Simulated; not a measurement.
All-electron atom: Er2+ in [Xe] 4f12 (the NIST ground configuration). Method: Dirac Kohn-Sham, PBEsol, spin-unpolarised, spherical densities, finite nucleus; open shells are shared between the two j in proportion to 2j + 1; Fermi nuclear charge, rms radius 5.2516 fm; computed with a radial shooting solver on a logarithmic mesh with Libxc functionals.

Unscreened Slater integrals over Kohn-Sham orbitals (hartree). Large and small components are both included.

\begin{tabular}{lr}
integral & value \\ \hline
F0(4f7/2,4f7/2) & 1.1455 \\
F2(4f7/2,4f7/2) & 0.52677 \\
F4(4f7/2,4f7/2) & 0.32727 \\
F6(4f7/2,4f7/2) & 0.23457 \\
F0(4f7/2,4f5/2) & 1.1572 \\
F2(4f7/2,4f5/2) & 0.53303 \\
F4(4f7/2,4f5/2) & 0.33132 \\
G2(4f7/2,4f5/2) & 0.53163 \\
G4(4f7/2,4f5/2) & 0.33049 \\
G6(4f7/2,4f5/2) & 0.23693 \\
F0(4f7/2,5p3/2) & 0.71183 \\
F2(4f7/2,5p3/2) & 0.23924 \\
G2(4f7/2,5p3/2) & 0.13002 \\
G4(4f7/2,5p3/2) & 0.098203 \\
F0(4f7/2,5p1/2) & 0.75515 \\
G4(4f7/2,5p1/2) & 0.11466 \\
F0(4f5/2,4f5/2) & 1.1693 \\
F2(4f5/2,4f5/2) & 0.53954 \\
F4(4f5/2,4f5/2) & 0.33554 \\
F0(4f5/2,5p3/2) & 0.71496 \\
F2(4f5/2,5p3/2) & 0.23706 \\
G2(4f5/2,5p3/2) & 0.12613 \\
G4(4f5/2,5p3/2) & 0.095744 \\
F0(4f5/2,5p1/2) & 0.75882 \\
G2(4f5/2,5p1/2) & 0.14941 \\
F0(5p3/2,5p3/2) & 0.59366 \\
F2(5p3/2,5p3/2) & 0.31837 \\
F0(5p3/2,5p1/2) & 0.61461 \\
G2(5p3/2,5p1/2) & 0.32513 \\
F0(5p1/2,5p1/2) & 0.63868 \\
\end{tabular}

Time and hardware: the run behind this took 0.21 s on one thread (processor not recorded).
